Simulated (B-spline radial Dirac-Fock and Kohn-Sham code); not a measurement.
**Auger decay of the N1 hole in Cf⁶⁺**

System: californium as Cf⁶⁺, [Rn] 5f6.

These are calculated numbers from a radial atomic solver; the model is independent-particle rates on relativistic LDA orbitals of the hole state (multipoles up to L = 3, Coulomb Auger matrix elements, transition energies from Dirac-Fock). Kinetic energies are configuration averages from the vacuum level; the two-hole energies are estimated from single-hole states.

```
transition  kinetic energy (eV)  width (meV)  share (%)
   N1-N2P1                27.25          227        2.0
   N1-N3O2                54.17          992        8.9
   N1-N2O6                75.39          483        4.3
   N1-N2P3                76.00          279        2.5
   N1-N2O7                77.47          535        4.8
   N1-N3O3                141.3          780        7.0
   N1-N3O4                262.8          657        5.9
   N1-N4O1                274.6          343        3.1
   N1-N3O5                276.4          818        7.3
   N1-N5O1                334.6          473        4.2
   N1-N6N7                614.8          331        3.0
   N1-N7N7                631.9          294        2.6
   N1-N6O1                732.5          410        3.7
   N1-N7O1                748.4          529        4.7
   N1-N6O3                899.6          292        2.6
   N1-N7O3                915.6          290        2.6
```

Coster-Kronig rates are the weakest part of this model and often come out 1.5 to 2.5 times too large. The listed channels hold 69 % of the non-radiative rate. Summed by principal shells, of 11.2 eV in all: NNO 70.1 %, NNP 14.8 %, NNN 10.1 %, NOO 4.1 %, NOP 0.9 %.
